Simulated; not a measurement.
Results of a calculation; reference values are marked as such.
Isoelectronic series with 48 electrons, each ion in its NIST ground configuration. Level of theory: scalar-relativistic Kohn-Sham, PBEsol, spin-polarised, spherical densities, point nucleus; open shells are filled with parallel spins first (spin-orbit coupling, left out, can overturn this in heavy ions) (a radial shooting solver on a logarithmic mesh with Libxc functionals). Total energies (hartree) and orbital eigenvalues (hartree):

| ion | configuration | E (hartree) | 4f up | 4d down |
|---|---|---|---|---|
| Po36+ | [Kr] 4d10 4f2 | -21466.4403 | -53.46909 | -63.31921 |
| Fr39+ | [Kr] 4d10 4f2 | -23364.3362 | -61.86688 | -72.44764 |
| Th42+ | [Kr] 4d10 4f2 | -25365.5446 | -70.83438 | -82.16778 |
| Np45+ | [Kr] 4d10 4f2 | -27474.9866 | -80.37079 | -92.48165 |
| Cm48+ | [Kr] 4d10 4f2 | -29698.3570 | -90.47562 | -103.3916 |
| No54+ | [Kr] 4d10 4f2 | -34514.7310 | -112.3896 | -127.0099 |

Estimate the row of Es51+ ([Kr] 4d10 4f2).

Answer. E (hartree) -32042.3130; 4f up -101.1486; 4d down -114.9001.

Timing: 7 timed runs behind this needed 0.28 to 0.29 s of wall time each (median 0.29 s), on one thread (processor not recorded).
